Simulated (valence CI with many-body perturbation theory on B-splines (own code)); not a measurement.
# Hs CII: calculated level list

Calculated by valence CI with perturbative core correlation (CI+MBPT): five valence electrons over a frozen Dirac-Fock core [He], a basis of 11 s, 11 p, 10 d, 8 f, 5 g, 2 h functions for each j, with the one-electron correlation potential Σ1, the two-electron term Σ2, the three-electron term Σ3, Breit, model QED; selected CI, second order for the rest, scaled by the run's own slope (own B-spline code, finite nucleus).

No measured spectrum was set against this ion. As an estimate, large intervals hold to a few tenths of a per cent, small ones and those within an open d or f shell to about a per cent. Among the levels kept, up to 5000 cm⁻¹ of a level comes from second order outside the variational space, and about a tenth of that is noise between levels of different J, which matters for small intervals.

Levels 1 to 45 of 107, with energies above the lowest level, (2s^2 2p1/2^2 2p3/2) J=3/2. "Leading %" is the weight of the configuration and term that name the level; weights of strongly mixed levels are sums over their largest components and can fall short, so below about 35 % the name and the second component can differ from the true leading terms, or belong to a minority configuration. In the jj column 3d3/2^4 stands for four electrons in 3d with j = 3/2. Lifetimes count E1, E2, E3, M1 and M2 decay at the calculated energies, and are blank where another channel may lead or the interval is too uncertain; long ones can be off by a factor of two.

```csv
No.,Configuration,Term,J,E (Ry),Leading %,Second component,Lifetime,g,Leading jj
1,2s2 2p3,2P°,3/2,0.0,50,28 % 2s2 2p3 2D°,,1.258,2s^2 2p1/2^2 2p3/2 (100 %)
2,2s2 2p3,4S°,3/2,667.3,56,44 % 2s2 2p3 2D°,168 fs,1.397,2s^2 2p1/2 2p3/2^2 (100 %)
3,2s2 2p3,2D°,5/2,668.3,100,,850 fs,1.111,2s^2 2p1/2 2p3/2^2 (100 %)
4,2s2 2p3,2P°,1/2,676.2,100,,316 fs,0.538,2s^2 2p1/2 2p3/2^2 (100 %)
5,2s 2p4,4P,5/2,713.2,68,32 % 2s 2p4 2D,5.30 fs,1.383,2s 2p1/2^2 2p3/2^2 (100 %)
6,2s 2p4,2S,1/2,727.2,66,23 % 2s 2p4 4P,1.63 fs,1.889,2s 2p1/2^2 2p3/2^2 (100 %)
7,2s 2p4,2P,3/2,727.4,55,34 % 2s 2p4 2D,833 as,1.129,2s 2p1/2^2 2p3/2^2 (100 %)
8,2s2 2p2 3s,4P,1/2,1318.2,45,33 % 2s2 2p2 3s 2S,562 as,1.954,2s^2 2p1/2^2 3s (100 %)
9,2s2 2p2 3p,2P°,1/2,1332.1,48,37 % 2s2 2p2 3p 4D°,37.1 fs,0.613,2s^2 2p1/2^2 3p1/2 (100 %)
10,2s2 2p3,2P°,3/2,1347.7,50,28 % 2s2 2p3 2D°,59.4 fs,1.251,2s^2 2p3/2^3 (99 %)
11,2s 2p4,4P,3/2,1386.0,88,8 % 2s 2p4 2D,1.67 fs,1.559,2s 2p1/2 2p3/2^3 (100 %)
12,2s 2p4,2D,5/2,1388.7,68,32 % 2s 2p4 4P,1.69 fs,1.233,2s 2p1/2 2p3/2^3 (100 %)
13,2s 2p4,2D,3/2,1399.1,58,41 % 2s 2p4 2P,708 as,0.937,2s 2p1/2 2p3/2^3 (100 %)
14,2s 2p4,2P,1/2,1399.3,66,34 % 2s 2p4 4P,702 as,1.293,2s 2p1/2 2p3/2^3 (100 %)
15,2p5,2P°,3/2,1450.0,99,,565 as,1.254,2p1/2^2 2p3/2^3 (99 %)
16,2s2 2p2 3p,2P°,3/2,1529.9,36,19 % 2s2 2p2 3p 4D°,9.02 fs,1.300,2s^2 2p1/2^2 3p3/2 (100 %)
17,2s2 2p2 3d,2D,3/2,1540.1,44,31 % 2s2 2p2 3d 4F,782 as,0.764,2s^2 2p1/2^2 3d3/2 (100 %)
18,2s2 2p2 3d,2D,5/2,1581.5,38,17 % 2s2 2p2 3d 4D,141 as,1.169,2s^2 2p1/2^2 3d5/2 (100 %)
19,2s2 2p2 4s,4P,1/2,1985.4,44,33 % 2s2 2p2 4s 2S,861 as,1.969,2s^2 2p1/2^2 4s (99 %)
20,2s2 2p2 3s,4P,3/2,1989.2,88,9 % 2s2 2p2 3s 2P,966 as,1.615,2s^2 2p1/2 2p3/2 3s (100 %)
21,2s2 2p2 3s,2D,5/2,1990.1,66,34 % 2s2 2p2 3s 4P,857 as,1.251,2s^2 2p1/2 2p3/2 3s (100 %)
22,2s2 2p2 3s,2P,1/2,1990.5,66,33 % 2s2 2p2 3s 4P,412 as,1.265,2s^2 2p1/2 2p3/2 3s (99 %)
23,2s2 2p2 4p,2P°,1/2,1990.8,48,37 % 2s2 2p2 4p 4D°,1.36 fs,0.637,2s^2 2p1/2^2 4p1/2 (100 %)
24,2s2 2p2 3s,2D,3/2,1991.2,64,35 % 2s2 2p2 3s 2P,444 as,0.891,2s^2 2p1/2 2p3/2 3s (100 %)
25,2s2 2p2 3p,4P°,1/2,2002.5,50,28 % 2s2 2p2 3p 4D°,46.9 fs,1.702,2s^2 2p1/2 2p3/2 3p1/2 (100 %)
26,2s2 2p2 3p,4D°,3/2,2002.7,52,24 % 2s2 2p2 3p 2D°,44.0 fs,1.075,2s^2 2p1/2 2p3/2 3p1/2 (100 %)
27,2s2 2p2 3p,2F°,5/2,2003.1,51,30 % 2s2 2p2 3p 2D°,41.5 fs,0.985,2s^2 2p1/2 2p3/2 3p1/2 (100 %)
28,2s2 2p2 3p,2P°,3/2,2011.0,43,22 % 2s2 2p2 3p 2D°,22.0 fs,1.253,2s^2 2p1/2 2p3/2 3p1/2 (99 %)
29,2s 2p3 3s,4P°,5/2,2030.4,50,23 % 2s 2p3 3s 6S°,1.11 fs,1.524,2s 2p1/2^2 2p3/2 3s (100 %)
30,2s 2p3 3s,2P°,3/2,2034.5,35,21 % 2s 2p3 3s 4S°,470 as,1.354,2s 2p1/2^2 2p3/2 3s (99 %)
31,2s 2p3 3s,2P°,1/2,2043.1,44,28 % 2s 2p3 3s 4D°,349 as,0.805,2s 2p1/2^2 2p3/2 3s (100 %)
32,2s 2p3 3s,2P°,3/2,2044.8,41,20 % 2s 2p3 3s 4S°,616 as,1.335,2s 2p1/2^2 2p3/2 3s (99 %)
33,2s 2p3 3p,2D,5/2,2045.1,28,19 % 2s 2p3 3p 4D,323 as,1.257,2s 2p1/2^2 2p3/2 3p1/2 (100 %)
34,2s 2p3 3p,4P,3/2,2045.6,30,18 % 2s 2p3 3p 6P,805 as,1.580,2s 2p1/2^2 2p3/2 3p1/2 (100 %)
35,2s 2p3 3p,2P,1/2,2056.7,37,19 % 2s 2p3 3p 4P,260 as,1.249,2s 2p1/2^2 2p3/2 3p1/2 (100 %)
36,2s 2p3 3p,2D,3/2,2056.7,37,20 % 2s 2p3 3p 4F,359 as,0.931,2s 2p1/2^2 2p3/2 3p1/2 (100 %)
37,2s2 2p2 4p,2P°,3/2,2072.4,36,19 % 2s2 2p2 4p 4D°,4.99 fs,1.315,2s^2 2p1/2^2 4p3/2 (100 %)
38,2s 2p4,4P,1/2,2073.4,43,34 % 2s 2p4 2S,822 as,1.861,2s 2p3/2^4 (100 %)
39,2s2 2p2 4d,2D,3/2,2076.3,44,31 % 2s2 2p2 4d 4F,1.12 fs,0.780,2s^2 2p1/2^2 4d3/2 (100 %)
40,2s2 2p2 4d,2D,5/2,2094.0,38,17 % 2s2 2p2 4d 4D,328 as,1.182,2s^2 2p1/2^2 4d5/2 (100 %)
41,2s2 2p2 4f,2F°,5/2,2095.5,43,29 % 2s2 2p2 4f 4G°,621 as,0.838,2s^2 2p1/2^2 4f5/2 (100 %)
42,2s2 2p2 4f,2F°,7/2,2103.4,38,17 % 2s2 2p2 4f 2G°,646 as,1.126,2s^2 2p1/2^2 4f7/2 (100 %)
43,2p5,2P°,1/2,2123.3,100,,420 as,0.537,2p1/2 2p3/2^4 (100 %)
44,2s2 2p2 3p,4D°,5/2,2199.7,50,36 % 2s2 2p2 3p 4P°,8.68 fs,1.381,2s^2 2p1/2 2p3/2 3p3/2 (100 %)
45,2s2 2p2 3p,2P°,1/2,2200.0,38,29 % 2s2 2p2 3p 4P°,8.55 fs,1.534,2s^2 2p1/2 2p3/2 3p3/2 (100 %)
```

The ionisation energy to 2s2 2p2 3P_0 of the next ion comes out as 37545 eV (NIST: 37500 ± 500 eV (theoretical)). All 107 levels together are meant to be complete up to 2523.3 Ry.

Time and hardware: the run behind this took 81 s (wall time) on one thread of Arm Neoverse V1. The host was shared, so the time is rough.
